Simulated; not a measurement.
The numbers below are computed, except where a source is named.
Species: Md71+. Configuration: [Ar] 3d10 4s2. Code: a radial shooting solver on a logarithmic mesh with Libxc functionals. Model: Dirac Kohn-Sham, relativistic LDA (MacDonald-Vosko exchange, VWN5 correlation), spin-unpolarised, spherical densities, finite nucleus; Fermi nuclear charge, rms radius 5.89 fm (estimated from 0.836 A^(1/3) + 0.57 fm).

Normalised radial functions P(r) = r R(r) (large component), r in bohr:

```
   r/bohr * 2p3/2, o 3s1/2, + 4s1/2 (the largest magnitude, 4.26, reaches the edge; | marks zero, & curves that meet)
 0.001267                             *  + o
 0.001598                             *   + o
 0.002015                             |*  +  o
 0.002541                             |*  +  o
 0.003205                             |*   +  o
 0.004074                             | *  +  o
 0.005138                             |  * +  o
 0.006479                             |   +* o
 0.008171                             |  +  o*
  0.01031                             | +o     *
    0.013                             &           *
  0.01652                         o + |               *
  0.02083                     o  +    |                   *
  0.02628                  o    +     |                       *
  0.03314                 o    +      |                         *
  0.04179                   o    +    |                          *
   0.0527                         o  +|                        *
    0.067                             |    &              *
  0.08449                             |        +    &
   0.1066                             |       *+         o
   0.1344                             |  &               o
   0.1695                       +     |*            o
   0.2154               +             *      o
   0.2717              +              *  o
   0.3426                   +         *o
   0.4321                         +   &
   0.5449                            +&
   0.6872                             &
```

2p3/2: eigenvalue -25912 eV, 0 radial nodes, <r> = 0.0503 bohr, 90 % of the charge inside 0.0818 bohr. 3s1/2: eigenvalue -11828.3 eV, 2 radial nodes at r = 0.0132, 0.0590 bohr, <r> = 0.126 bohr, 90 % of the charge inside 0.186 bohr. 4s1/2: eigenvalue -5902.2 eV, 3 radial nodes at r = 0.0130, 0.0551, 0.146 bohr, <r> = 0.248 bohr, 90 % of the charge inside 0.351 bohr.

Cost: the calculation behind this took 0.06 s (wall time) on one thread (processor not recorded).
